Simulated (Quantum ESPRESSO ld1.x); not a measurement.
Lr III, configuration [Rn] 5f14 7s1. Method: Dirac Kohn-Sham, BLYP, spin-unpolarised, spherical densities, point nucleus; computed with ld1.x of Quantum ESPRESSO 7.5.

Unscreened Slater integrals over Kohn-Sham orbitals (hartree). Large and small components are both included. Empty in this configuration: 6d3/2.

F0(7s1/2,7s1/2): 0.30119
F0(7s1/2,5f7/2): 0.38007
G3(7s1/2,5f7/2): 0.021351
F0(7s1/2,5f5/2): 0.38116
G3(7s1/2,5f5/2): 0.019986
F0(7s1/2,6p3/2): 0.36198
G1(7s1/2,6p3/2): 0.054129
F0(7s1/2,6d3/2): 0.33031
G2(7s1/2,6d3/2): 0.12953
F0(5f7/2,5f7/2): 0.90624
F2(5f7/2,5f7/2): 0.44693
F4(5f7/2,5f7/2): 0.29159
F6(5f7/2,5f7/2): 0.21413
F0(5f7/2,5f5/2): 0.92099
F2(5f7/2,5f5/2): 0.45472
F4(5f7/2,5f5/2): 0.29693
G2(5f7/2,5f5/2): 0.45380
G4(5f7/2,5f5/2): 0.29644
G6(5f7/2,5f5/2): 0.21783
F0(5f7/2,6p3/2): 0.66346
F2(5f7/2,6p3/2): 0.27248
G2(5f7/2,6p3/2): 0.16113
G4(5f7/2,6p3/2): 0.12052
F0(5f7/2,6d3/2): 0.48207
F2(5f7/2,6d3/2): 0.14410
G3(5f7/2,6d3/2): 0.057470
G5(5f7/2,6d3/2): 0.043225
F0(5f5/2,5f5/2): 0.93641
F2(5f5/2,5f5/2): 0.46333
F4(5f5/2,5f5/2): 0.30295
F0(5f5/2,6p3/2): 0.66864
F2(5f5/2,6p3/2): 0.26860
G2(5f5/2,6p3/2): 0.15175
G4(5f5/2,6p3/2): 0.11460
F0(5f5/2,6d3/2): 0.48403
F2(5f5/2,6d3/2): 0.13979
G1(5f5/2,6d3/2): 0.069130
G3(5f5/2,6d3/2): 0.052811
F0(6p3/2,6p3/2): 0.57149
F2(6p3/2,6p3/2): 0.31173
F0(6p3/2,6d3/2): 0.44812
F2(6p3/2,6d3/2): 0.21493
G1(6p3/2,6d3/2): 0.24737
G3(6p3/2,6d3/2): 0.15298
F0(6d3/2,6d3/2): 0.38369
F2(6d3/2,6d3/2): 0.20102

The run behind this took 1.2 s of wall time on one thread (processor not recorded).
